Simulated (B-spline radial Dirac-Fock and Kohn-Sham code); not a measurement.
**X-ray form factors of mendelevium in several charge states**

These are calculated numbers from a radial atomic solver; the model is relativistic Hartree-Fock (Dirac-Fock) wave functions, averaged over the configuration.

Configurations: Md³²⁺ [Xe] 4f14 5d1; Md³³⁺ [Xe] 4f14; Md³⁷⁺ [Kr] 4d10 4f14 5s2 5p2; Md³⁸⁺ [Kr] 4d10 4f14 5s2 5p1; Md³⁹⁺ [Kr] 4d10 4f14 5s2. The first column is f₀ of Md³²⁺, the others are differences from it.

```tsv
s (Å⁻¹)	Md³²⁺	Δ Md³³⁺	Δ Md³⁷⁺	Δ Md³⁸⁺	Δ Md³⁹⁺
0	69.000	-1.000	-5.000	-6.000	-7.000
0.05	68.874	-0.991	-4.962	-5.956	-6.949
0.1	68.498	-0.965	-4.851	-5.824	-6.797
0.15	67.880	-0.923	-4.670	-5.609	-6.550
0.2	67.033	-0.867	-4.425	-5.320	-6.217
0.25	65.974	-0.799	-4.125	-4.965	-5.807
0.3	64.724	-0.721	-3.780	-4.556	-5.335
0.35	63.305	-0.636	-3.401	-4.106	-4.816
0.4	61.743	-0.548	-3.001	-3.630	-4.265
0.45	60.066	-0.459	-2.589	-3.140	-3.698
0.5	58.298	-0.372	-2.179	-2.651	-3.131
0.6	54.595	-0.214	-1.404	-1.723	-2.051
0.7	50.823	-0.087	-0.741	-0.925	-1.117
0.8	47.131	+0.002	-0.230	-0.306	-0.388
0.9	43.625	+0.052	+0.114	+0.117	+0.115
1	40.367	+0.071	+0.304	+0.355	+0.403
1.1	37.384	+0.066	+0.366	+0.438	+0.510
1.2	34.676	+0.048	+0.335	+0.409	+0.483
1.4	30.012	-0.001	+0.136	+0.176	+0.218
1.6	26.191	-0.034	-0.070	-0.074	-0.077
```
